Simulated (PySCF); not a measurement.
Bonds: Zn1-C2, Zn1-O4, Zn1-O8, C2-C3, O4-Zn5, Zn5-C6, Zn5-O8, C6-C7. C2 carries H9, H10; C3 carries H11, H12, H13; O4 carries H14; C6 carries H15, H16; C7 carries H17, H18, H19; O8 carries H20.

- shieldings: GIAO B3LYP/pcSseg-1 (pcSseg-2 on Zn)
- PBE0-D3(BJ)/def2-SVP geometry
- code: PySCF 2.14
- rapidly exchanging positions averaged, one conformer, gas phase, non-relativistic

References, each an isolated molecule treated in the same way: ¹³C (σ = 179.24 ppm) and ¹H (σ = 31.38 ppm) vs TMS; ¹⁷O (σ = 334.04 ppm) against H2O.

```
                  atoms  nucleus  count  δ (ppm)
                  C2/C6      ¹³C      2      0.4
                  C3/C7      ¹³C      2        ?
H11/H12/H13/H17/H18/H19       ¹H      6     1.35
         H9/H10/H15/H16       ¹H      4        ?
                  O4/O8      ¹⁷O      2      8.8
                H14/H20       ¹H      2     0.80
```

Complete the table.

Answers


- C3/C7: 15.2 ppm, carbon bonded to C, 3 H
- H9/H10/H15/H16: 0.54 ppm, hydrogen on a carbon bonded to C, Zn

OH/NH shifts are gas-phase values; hydrogen bonding in solution moves them, usually downfield. Shifts are as computed, not scaled to solution data. Of 1328 compounds with measured shifts, 309 miss one by over three times the rms of a fit or turn the order of signals round; such compounds aren't used in these exercises. Signals without a measured value on file couldn't be tested in this way. Experimental scales use liquid or dissolved standards, which lie at an offset from isolated H2O (liquid H2O: subtract about 36 ppm).

Timing: the B3LYP/pcSseg-1 Zn:pcSseg-2 NMR shielding run behind this (20 atoms in its input) needed 44 s on 2 threads of AMD EPYC 7R43, with a peak memory of 2.4 GiB. The host was shared with other jobs, which can slow a run.
